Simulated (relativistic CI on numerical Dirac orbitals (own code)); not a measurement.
**Mt CVI: sensitivity of the levels to the model**

Base calculation: Dirac-Coulomb-Breit CI, KLI orbitals optimised for each configuration, QED by a radiative potential, unscaled Slater integrals.

CI space (outside the closed core 1s2): 2s², 2s2p, 2p², 2p3s, 2p3p, 2s3s, 2s3p, 2s3d, 2s4s, 2s4p, 2s4d, 2s4f, 2s5s, 2s5p, 3s², 2s5d, 2s5f, 2s5g, 3s3p, 3p². Levels of other configurations are missing.

The lowest level and the first level of each name with at least 55 % of one term (blank where a level has no safe partner in the second run):

```tsv
Level	Base (eV)	Shift (eV)
2s² ¹S0	0.0	0.0
2s2p ³P°0	311.2	-14.9
2s2p ³P°1	350.8	-15.0
2p² ³P0	879.4	-28.1
2s2p ³P°2	10227.9	-16.3
2s2p ¹P°1	10389.8	-16.1
2p² ³P1	10697.7	-15.9
2p² ¹D2	10707.5	-15.7
2p² ³P2	20667.0	-16.2
2p² ¹S0	20786.9	-17.5
2s3s ³S1	29250.2	-15.7
2s3s ¹S0	29327.6	-11.1
2s3p ³P°1	29383.3	-13.3
2s3p ³P°0	29393.0	-16.6
2p3s ³P°0	29621.9	-16.8
2p3s ³P°1	29624.7	-19.4
2p3p ³D1	29681.1	-16.5
2p3p ³P0	29811.1	-22.8
2s3p ³P°2	32337.4	-16.5
2s3p ¹P°1	32351.6	-16.7
2s3d ³D1	32385.3	-16.5
2s3d ³D2	32386.4	-15.8
```

At this charge energies of transitions that change n are usually good to better than 1 %, and those within a shell (Δn = 0) to a few per cent.

One thing was changed in a second run, which moved the levels as shown. Which?
A. QED terms removed
B. P86 correlation estimate
C. Breit term removed
D. configuration mixing switched off

D. Configuration mixing switched off. Without mixing, levels that were pushed by configurations of the same parity and J return to their single-configuration places.

LS names give the leading component of a level, which can be under half, so a name can repeat, a term be missing and a line seem to break the LS rules.

Run times: of two timed runs behind this, the shorter took 0.95 s of wall time and the longer 0.97 s, on one thread (processor not recorded).
